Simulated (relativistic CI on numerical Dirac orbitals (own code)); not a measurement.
At⁴⁰⁺: sensitivity of the levels to the model

Base calculation: Dirac-Coulomb-Breit CI, orbitals from a KLI potential per configuration, model QED (radiative potential, 1s self-energy scaled to tabulated hydrogen-like ionisation energies), unscaled Slater integrals.

Configurations in the expansion (outside the closed core [Ar] 3d10): 4s2 4p6 4d9, 4s2 4p6 4d8 4f, 4s2 4p5 4d10, 4s 4p6 4d10, 4s2 4p5 4d9 4f, 4s 4p6 4d9 4f, 4s2 4p6 4d8 5s, 4s2 4p6 4d7 4f 5s, 4s2 4p6 4d8 5p, 4s2 4p6 4d8 5d, 4s2 4p5 4d9 5s. Double excitations out of closed p, d and f shells are left out; levels of such configurations are missing from the list, as are those of other unlisted configurations, and high levels can miss mixing partners.

Variants: (1) QED terms removed; (2) one mean potential for all configurations. Shifts of the energy above 4s2 4p6 4d9 2D_5/2, in cm⁻¹, for the lowest level and the first level of each name with at least 55 % of one term (blank where a level changes its place among those of its configuration and J or its character, or is not in the variant):

```
                  Level     Base  Δ(1)   Δ(2)
     4s2 4p6 4d9 2D_5/2        0     0      0
     4s2 4p6 4d9 2D_3/2   289257  -680    +13
4s2 4p6 4d8 4f 4I°_15/2  2072775  +280  -1329
4s2 4p6 4d8 4f 4H°_13/2  2093416  +277  -1321
 4s2 4p6 4d8 4f 4F°_3/2  2243730  -115  -1355
4s2 4p6 4d8 4f 4I°_11/2  2294300  -117  -1344
4s2 4p6 4d8 4f 2K°_13/2  2317028  -124  -1344
4s2 4p6 4d8 4f 2K°_15/2  2390652  -392  -1372
4s2 4p6 4d8 4f 2I°_11/2  2403717  -135  -1317
```

At this charge energies of transitions that change n are usually good to better than 1 %, and those within a shell (Δn = 0) to a few per cent.

Ionisation energy from the two ground configurations alone: base 2007.56 eV. The NIST ASD value (theoretical) is 2007 eV.

LS names give the leading component of a level, which can be under half, so a name can repeat, a term be missing and a line seem to break the LS rules.

Timing: 3 timed runs behind this took 0.51 to 0.8 s of wall time each, on one thread of Arm Neoverse V1. The hosts were shared with other jobs, which can slow a run.
